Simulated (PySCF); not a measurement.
Compound: C5H9BO2S.
Numbering: `[CH3:1][C:2](=[S:3])[C@@H:4]1[CH2:5][CH2:6][O:7][BH:8][O:9]1` (hydrogens: H10, H11, H12 on C1; H13 on C4; H14, H15 on C5; H16, H17 on C6; H18 on B8)

Computed with PySCF at PBE0/pcSseg-1 and CAM-B3LYP/def2-SVPD, non-relativistic, on one gas-phase PBE0-D3(BJ)/def2-SVP geometry that isn't relaxed in the solvent. The solvent is an IEF-PCM continuum (van der Waals radii × 1.2). Only the electrostatic response of the medium enters.

Gas phase at PBE0/pcSseg-1: HOMO -6.62 eV, LUMO -2.20 eV, dipole 1.11 D.

What does the continuum do to the energy, the frontier levels and the dipole at PBE0/pcSseg-1 in chloroform?

```
   solvent      ε  E(solvent) − E(gas) (kJ/mol)  polarisation term (kJ/mol)  distortion of the solute (kJ/mol)  HOMO (eV)  LUMO (eV)  dipole (D)
chloroform  4.711                        -17.31                      -19.38                               2.07      -6.67      -2.17        1.40
```

The first energy column is the sum of the next two and covers electrostatics alone.

Which radius a makes the point-dipole formula ΔE = −[(ε − 1)/(2ε + 1)]·μ²/a³ give the value in chloroform, with the gas-phase dipole?

μ = 0.436 au and |ΔE| = 0.00659 Eh give a = 1.15 Å; the farthest nucleus lies 3.51 Å from the centroid of the nuclei, so such a sphere wouldn't even hold the nuclei. The formula assumes a rigid point dipole at the centre of a sphere.

Which ESP-fitted charges (PBE0/pcSseg-1) respond most in chloroform (means over atoms taken as equivalent)?

```
atoms                 environment  gas (e)  solvent (e)  change
   S3         thiocarbonyl sulfur   -0.210       -0.266  -0.056
   O7          boron-bound oxygen   -0.566       -0.595  -0.029
   O9          boron-bound oxygen   -0.584       -0.610  -0.026
   B8      three-coordinate boron   +0.678       +0.699  +0.021
   C4  sp3 carbon bound to oxygen   +0.654       +0.674  +0.020
   C5             ring CH2 carbon   -0.456       -0.440  +0.016
   C2         thiocarbonyl carbon   -0.049       -0.036  +0.013
  H17          methylene hydrogen   +0.026       +0.037  +0.011
```

Which Mayer bond orders change most in chloroform?

| bond | length (Å) | gas | solvent | change |
| --- | --- | --- | --- | --- |
| C2–S3 | 1.627 | 1.918 | 1.874 | -0.044 |
| C6–O7 | 1.413 | 0.878 | 0.865 | -0.013 |
| O9–C4 | 1.414 | 0.863 | 0.855 | -0.008 |
| C1–C2 | 1.488 | 1.033 | 1.040 | +0.007 |
| O7–B8 | 1.354 | 1.179 | 1.185 | +0.006 |
| B8–O9 | 1.364 | 1.123 | 1.129 | +0.006 |
| C2–C4 | 1.515 | 0.932 | 0.938 | +0.006 |
| C5–C6 | 1.515 | 1.059 | 1.064 | +0.005 |

Gas phase at CAM-B3LYP/def2-SVPD: HOMO -7.98 eV, LUMO -1.13 eV, dipole 1.05 D.

What does the continuum do to the energy, the frontier levels and the dipole at CAM-B3LYP/def2-SVPD in chloroform?

```tsv
solvent	ε	E(solvent) − E(gas) (kJ/mol)	polarisation term (kJ/mol)	distortion of the solute (kJ/mol)	HOMO (eV)	LUMO (eV)	dipole (D)
chloroform	4.711	-17.59	-19.95	2.36	-8.02	-1.07	1.37
```

How does the static polarisability (CAM-B3LYP/def2-SVPD, frozen core, with the continuum's full static response) change?

```json
{"medium": "gas", "isotropic (au)": "98.1", "principal values (au)": "75.1, 98.6, 120.6", "⟨r²⟩ of the electrons (bohr²)": "1530.6"}
{"medium": "chloroform", "isotropic (au)": "122.7", "principal values (au)": "94.7, 122.0, 151.4", "⟨r²⟩ of the electrons (bohr²)": "1532.1"}
```

The isotropic value in chloroform is 1.25 times the gas-phase one; no cavity-field correction is applied. ⟨r²⟩ is taken about the centre of nuclear charge.

Wall-clock times with 18 atoms in the input: PBE0/pcSseg-1 NMR shielding (2 runs), 76 s each; TDDFT CAM-B3LYP/def2-SVPD (2 runs), 2.1 to 6.8 min each. They ran on one thread of Arm Neoverse N1. Each time covers all that its run computed. The hosts were shared with other jobs.
